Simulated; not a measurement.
SiMe3(NHEt) (C₅H₁₅NSi). Charge 0, multiplicity 1. Geometry PBE-D4/def2-SVP.

```xyz
22

C     1.797   -0.820    0.056
C    -0.725   -1.561   -1.523
C     0.849    1.031   -2.235
C    -1.408    0.402    1.406
C    -0.625    0.660    2.700
N    -0.752    0.862    0.193
Si    0.281   -0.111   -0.841
H     1.492   -1.479    0.897
H     2.429   -0.011    0.477
H     2.428   -1.426   -0.627
H    -0.106   -2.194   -2.191
H    -1.602   -1.199   -2.098
H    -1.102   -2.214   -0.709
H    -0.015    1.449   -2.790
H     1.484    0.480   -2.959
H     1.451    1.879   -1.846
H    -0.598    1.874    0.178
H    -2.419    0.866    1.497
H    -1.600   -0.689    1.305
H     0.359    0.150    2.681
H    -1.184    0.304    3.592
H    -0.436    1.746    2.837
```

(1) Estimate the orbital energies around the gap (eV) with HF/STO-3G, PBE-D4/def2-SVP, r2SCAN-D4/def2-TZVP, PBE0-D4/def2-TZVP, ωB97X-V/def2-TZVP.

Answers

(1) 
```tsv
orbital	HF/STO-3G	PBE-D4/def2-SVP	r2SCAN-D4/def2-TZVP	PBE0-D4/def2-TZVP	ωB97X-V/def2-TZVP
HOMO−13	-14.79	-10.27	-10.76	-11.96	-14.64
HOMO−12	-14.22	-9.87	-10.36	-11.55	-14.20
HOMO−11	-14.11	-9.66	-10.15	-11.31	-13.94
HOMO−10	-13.98	-9.58	-10.06	-11.22	-13.84
HOMO−9	-13.84	-9.52	-10.01	-11.15	-13.77
HOMO−8	-13.51	-9.13	-9.61	-10.74	-13.30
HOMO−7	-13.38	-9.06	-9.54	-10.67	-13.22
HOMO−6	-13.29	-8.89	-9.37	-10.49	-13.03
HOMO−5	-12.86	-8.72	-9.18	-10.31	-12.87
HOMO−4	-12.14	-8.34	-8.77	-9.88	-12.37
HOMO−3	-10.80	-7.56	-7.96	-9.06	-11.52
HOMO−2	-10.26	-7.00	-7.38	-8.43	-10.88
HOMO−1	-10.09	-6.98	-7.34	-8.36	-10.77
HOMO	-7.20	-4.79	-5.26	-6.34	-8.76
LUMO	13.10	0.57	0.70	0.81	2.61
LUMO+1	13.81	1.35	1.46	1.59	3.44
LUMO+2	14.33	1.44	1.51	1.66	3.50
LUMO+3	14.63	1.75	1.83	1.93	3.77
LUMO+4	16.71	1.92	2.08	2.26	4.22
LUMO+5	17.58	2.16	2.33	2.61	4.49
```

Timing: 5 timed runs behind this (inputs of 22 atoms) needed 0.2 to 8 s of wall time each (median 3.4 s), on 4 threads of Intel Xeon 6975P-C. Among them: PBE-D4/def2-SVP single point, 1.1 s; r2SCAN-D4/def2-TZVP single point, 3.4 s; PBE0-D4/def2-TZVP single point, 4.4 s; wB97X-V/def2-TZVP single point, 8 s. Launch command: `dft run in.yaml --threads 4 --pin off --events-out ev --progress --plain --max-ram 4787MiB`. This isn't a like-for-like benchmark. The hosts were shared, so the times are rough. The program was a development build.
